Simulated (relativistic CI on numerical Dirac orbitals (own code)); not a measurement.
Fl⁶⁸⁺: sensitivity of the levels to the model

Base calculation: Dirac-Coulomb-Breit CI, orbitals from a KLI potential per configuration, model QED, unscaled Slater integrals.

Configurations in the expansion (outside the closed core [Ar] 3d10): 4s²4p⁶4d¹⁰, 4s²4p⁶4d⁹4f, 4s²4p⁵4d¹⁰4f, 4s4p⁶4d¹⁰4f, 4s²4p⁶4d⁹5s, 4s²4p⁶4d⁹5p, 4s²4p⁶4d⁹5d, 4s²4p⁵4d¹⁰5s, 4p⁶4d¹⁰4f², 4p⁶4d⁹4f³, 4p⁵4d¹⁰4f³, 4p⁶4d⁹4f²5s, 4p⁶4d⁹4f²5p, 4p⁶4d⁹4f²5d. Double excitations out of closed p, d and f shells are left out; levels of such configurations are missing from the list, as are those of other unlisted configurations, and high levels can miss mixing partners. These lack a partner that the ground configuration has and come out too high: 4s²4p⁵4d¹⁰5s.

Variants: (1) P86 correlation estimate; (2) Breit term removed; (3) non-relativistic limit. Shifts of the energy above 4s²4p⁶4d¹⁰ ¹S0, in eV, for the lowest level and the first level of each name with at least 55 % of one term (blank where a level changes its place among those of its configuration and J or its character, or is not in the variant):

```
            Level     Base   Δ(1)    Δ(2)     Δ(3)
   4s²4p⁶4d¹⁰ ¹S0     0.00   0.00    0.00     0.00
 4s²4p⁶4d⁹4f ³P°0   385.99  +2.61   +1.12    -8.95
 4s²4p⁶4d⁹4f ³P°1   393.35  +2.61   +1.52   -16.30
 4s²4p⁶4d⁹4f ³H°6   446.84  +2.61   +3.80   -59.73
 4s²4p⁶4d⁹4f ³F°4   456.64  +2.61   +3.28   -62.33
 4s²4p⁶4d⁹4f ³G°5   459.79  +2.61   +3.36         
 4s²4p⁶4d⁹4f ³H°4   560.18  +2.61   +4.54         
 4s²4p⁶4d⁹4f ³G°3   574.16  +2.61   +4.11  -173.33
 4s²4p⁶4d⁹4f ¹P°1   614.84  +2.61   +3.94  -140.22
 4s²4p⁵4d¹⁰4f ³D1   929.68  +2.80   +5.12  -205.69
 4s²4p⁵4d¹⁰4f ³G5   985.90  +2.80   +7.18  -257.24
 4s²4p⁵4d¹⁰4f ³F4   998.15  +2.80   +6.86         
 4s²4p⁵4d¹⁰4f ¹D2   999.34  +2.80   +6.63         
  4s²4p⁶4d⁹5s ³D3  1275.43  +1.80   -0.51  +548.70
  4s²4p⁶4d⁹5s ¹D2  1278.01  +1.80   -0.56         
  4s²4p⁶4d⁹5s ³D1  1440.05  +1.80   +1.75  +384.08
  4s²4p⁶4d⁹5s ³D2  1441.55  +1.80   +1.85         
 4s²4p⁶4d⁹5p ³F°2  1556.76  +1.98   -0.82  +355.37
 4s²4p⁶4d⁹5p ³F°4  1801.47  +1.98   +0.88  +110.66
 4s²4p⁶4d⁹5p ³D°3  1807.02  +1.98   +0.77         
4s²4p⁵4d¹⁰5s ³P°2  1820.04  +1.99   +2.36  +342.77
 4s²4p⁵4d¹⁰4f ³G3  1904.27  +2.80  +15.61
```

At this charge energies of transitions that change n are usually good to better than 1 %, and those within a shell (Δn = 0) to a few per cent.

Ionisation energy from the two ground configurations alone: base 5114.3 eV; P86 correlation estimate 5116.81 eV; Breit term removed 5118.82 eV.

LS names give the leading component of a level, which can be under half, so a name can repeat, a term be missing and a line seem to break the LS rules.

Run times: 4 timed runs behind this needed 1.8 to 3.2 s of wall time each, on one thread of Arm Neoverse N1. The hosts were shared with other jobs.
